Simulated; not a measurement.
The aim was a calculation of BFO, charge -1, doublet, at a GFN2-xTB geometry (a state made from the parent by changing its charge; the spin is typed, not shown lowest) (a gas-phase anion, which may not be bound at this level) with unrestricted HF/cc-pVTZ.

The input:
Input:
```yaml
crystal:
  periodic: [false, false, false]
  atoms:
    - {symbol: F, position_ang: [-1.24683535, 0.25242514, 0.11009263]}
    - {symbol: B, position_ang: [0.20092821, -0.49119948, -0.30936392]}
    - {symbol: O, position_ang: [1.27710964, 0.02302140, 0.06949823]}
basis:
  gaussian:
    orbitals: cc-pVTZ
hamiltonian:
  xc: hf
total_charge: -1
```

The log (banner, timings and long lists left out):

```
Functional definition: HF
654 factors; their error is unknown
mean field evaluation 1: about -5415.6709 eV, gradient 2.4e1 eV
mean field evaluation 2: about -5416.7811 eV, gradient 1.8e1 eV
mean field evaluation 4: about -5417.5164 eV, gradient 1.1e0 eV
mean field evaluation 8: about -5417.5337 eV, gradient 8.3e-2 eV
mean field evaluation 16: about -5417.5920 eV, gradient 1.6e-5 eV
mean field -5417.59198178 eV, -199.0928331547 hartree, gradient 1.6e-5 eV, S^2 0.750000; 0 other end points of the search recorded, 0 dependent functions left out
reference -5417.59198178 eV, -199.0928331547 hartree; 12, 11 occupied and 78, 79 virtual orbitals, 654 factors
Total energy: -5417.59198178 eV, -199.0928331547 hartree
```

**Question.** What went wrong, and how is it mended?

**Answer.** The magnetization block was left out for an open shell. The run ends without an error, but with the result of another method (restricted open-shell): -199.09283 Eh against -199.09537 Eh for the intended unrestricted run (1.59 kcal/mol). Signs: <S^2> 0.75 in place of 0.76. Mend: spin_polarized with the unpaired electrons.
```diff
 total_charge: -1
+magnetization: {spin_polarized: true, initial_magnetization: 1}
```
